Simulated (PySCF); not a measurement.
Si(OSiH3)(F)(Me)2 (C2H9FOSi2), SMILES C[Si](C)(F)O[SiH3]. Atoms are numbered in the order given.

```xyz
15

C     -1.6682    -1.6128    -0.7016
Si    -0.7461    -0.0870    -0.1929
C     -1.5821     0.9169     1.1290
F     -0.5729     0.8796    -1.5013
O      0.7791    -0.5137     0.2861
Si     2.2575     0.1983     0.5467
H     -2.6777    -1.3626    -1.0642
H     -1.1311    -2.1376    -1.5069
H     -1.7688    -2.3047     0.1497
H     -0.9954     1.8199     1.3618
H     -1.6892     0.3303     2.0555
H     -2.5860     1.2371     0.8075
H      3.0421     0.2476    -0.7180
H      2.0752     1.5875     1.0635
H      2.9956    -0.6077     1.5565
```

Geometry: ωB97X-D3(BJ)/def2-SVP. The values are those of a single conformer.

The numbers are results of ωB97X/def2-TZVP (PySCF), not measurements.

ESP charges are fitted to the potential on shells at 1.4 to 2.0 van der Waals radii. Atomic charges (e):

```json
[
 {"atom": "C1", "Löwdin": "-0.42", "Mulliken": "-0.49", "IAO": "-0.77", "meta-Löwdin": "-0.63", "ESP fit": "-0.92"},
 {"atom": "Si2", "Löwdin": "0.02", "Mulliken": "0.73", "IAO": "1.57", "meta-Löwdin": "1.41", "ESP fit": "?"},
 {"atom": "C3", "Löwdin": "-0.43", "Mulliken": "-0.49", "IAO": "-0.77", "meta-Löwdin": "-0.63", "ESP fit": "-0.87"},
 {"atom": "F4", "Löwdin": "-0.01", "Mulliken": "-0.34", "IAO": "-0.55", "meta-Löwdin": "-0.52", "ESP fit": "-0.38"},
 {"atom": "O5", "Löwdin": "0.00", "Mulliken": "-0.43", "IAO": "-0.90", "meta-Löwdin": "-0.84", "ESP fit": "?"},
 {"atom": "Si6", "Löwdin": "0.18", "Mulliken": "0.34", "IAO": "0.92", "meta-Löwdin": "0.78", "ESP fit": "0.36"},
 {"atom": "H7", "Löwdin": "0.13", "Mulliken": "0.13", "IAO": "0.16", "meta-Löwdin": "0.13", "ESP fit": "?"},
 {"atom": "H8", "Löwdin": "0.14", "Mulliken": "0.14", "IAO": "0.17", "meta-Löwdin": "0.14", "ESP fit": "?"},
 {"atom": "H9", "Löwdin": "0.13", "Mulliken": "0.13", "IAO": "0.16", "meta-Löwdin": "0.13", "ESP fit": "?"},
 {"atom": "H10", "Löwdin": "0.14", "Mulliken": "0.14", "IAO": "0.16", "meta-Löwdin": "0.13", "ESP fit": "?"},
 {"atom": "H11", "Löwdin": "0.13", "Mulliken": "0.14", "IAO": "0.16", "meta-Löwdin": "0.13", "ESP fit": "?"},
 {"atom": "H12", "Löwdin": "0.13", "Mulliken": "0.14", "IAO": "0.16", "meta-Löwdin": "0.13", "ESP fit": "?"},
 {"atom": "H13", "Löwdin": "-0.05", "Mulliken": "-0.04", "IAO": "-0.15", "meta-Löwdin": "-0.12", "ESP fit": "-0.06"},
 {"atom": "H14", "Löwdin": "-0.05", "Mulliken": "-0.05", "IAO": "-0.16", "meta-Löwdin": "-0.13", "ESP fit": "-0.08"},
 {"atom": "H15", "Löwdin": "-0.05", "Mulliken": "-0.05", "IAO": "-0.15", "meta-Löwdin": "-0.11", "ESP fit": "-0.06"}
]
```

### Question
Some entries are withheld; supply them. (An estimate is asked for; the answer gives what the named calculation found.)

### Answer

- Si2, ESP fit: 1.19
- O5, ESP fit: -0.48
- H7, ESP fit: 0.23
- H8, ESP fit: 0.23
- H9, ESP fit: 0.22
- H10, ESP fit: 0.21
- H11, ESP fit: 0.21
- H12, ESP fit: 0.21

### Question
Give the Mayer and Wiberg (Löwdin basis) orders of the bonds. (The exact figures need the calculation; the answer reports its results.)

### Answer

```
bond     Mayer  Wiberg
-------  -----  ------
C1–Si2    1.01    1.18
Si2–C3    1.00    1.17
Si2–F4    1.08    1.62
Si2–O5    1.10    1.51
O5–Si6    1.10    1.56
C1–H7     0.95    0.90
C1–H8     0.95    0.90
C1–H9     0.94    0.90
C3–H10    0.95    0.90
C3–H11    0.95    0.90
C3–H12    0.95    0.90
Si6–H13   0.96    0.97
Si6–H14   0.95    0.96
Si6–H15   0.96    0.97
```
